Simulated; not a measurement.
An input meant for Hf2C2 (charge 0, singlet; atoms displaced at random, 0.15 Å in each coordinate).

```yaml
crystal:
  periodic: [false, false, false]
  atoms:
    - {symbol: Hf, position_ang: [0.524716, -0.129502, -0.862688]}
    - {symbol: Hf, position_ang: [-0.543236, -0.458269, 0.738633]}
    - {symbol: C, position_ang: [0.583807, 0.264619, 0.337635]}
    - {symbol: C, position_ang: [-0.502944, 0.507820, -0.239147]}
basis:
  gaussian: {orbitals: def2-SVPD, fitting: {mean_field: def2-universal-jkfit}}
hamiltonian: {xc: {name: r2SCAN0}}
scf: {lower_state_search: light}
output: {forces: true}
```

```sh
$ dft run in.yaml --threads 4 --pin off --events-out ev --progress --plain --max-ram 3916MiB
```

Output, abridged:

```
Functional definition: r2SCAN0
604 factors; integrals over basis functions are off by at most 3.5e-2 eV
mean field evaluation 1: about -4581.1969 eV, gradient 1.4e2 eV
mean field evaluation 2: about -4330.0740 eV, gradient 3.2e2 eV
mean field evaluation 4: about -4602.1150 eV, gradient 8.5e1 eV
mean field evaluation 8: about -4618.1918 eV, gradient 8.8e-1 eV
mean field evaluation 16: about -4618.1786 eV, gradient 4.2e-3 eV
mean field -4618.17859506 eV, -169.7149330545 hartree, gradient 2.5e-5 eV, S^2 0.000000; 0 other end points of the search recorded, 0 dependent functions left out
reference -4618.17860367 eV, -169.7149333709 hartree; 18, 18 occupied and 92, 92 virtual orbitals, 604 factors
Total energy: -4618.17860367 eV, -169.7149333709 hartree
Atom 0 at     0.524716    -0.129502    -0.862688 Å, force    51.259490   -47.320991  -121.658646 eV/Å
Atom 1 at    -0.543236    -0.458269     0.738633 Å, force   -53.987389   -66.819651    71.405072 eV/Å
Atom 2 at     0.583807     0.264619     0.337635 Å, force    45.304016    50.064303    63.750694 eV/Å
Atom 3 at    -0.502944     0.507820    -0.239147 Å, force   -42.576117    64.076339   -13.497119 eV/Å
Dipole moment:    -0.108911    -0.212087     0.182342 e Å
```

Q: What is wrong with this run?

A: The geometry is squeezed to about two thirds of its size. Self-consistency was reached. The result belongs to that input, not to the species as meant.

Cost: the calculation behind this (4 atoms in its input) needed 6 s of wall time on 4 threads of Arm Neoverse N1. The host was shared, and the program was a development build.
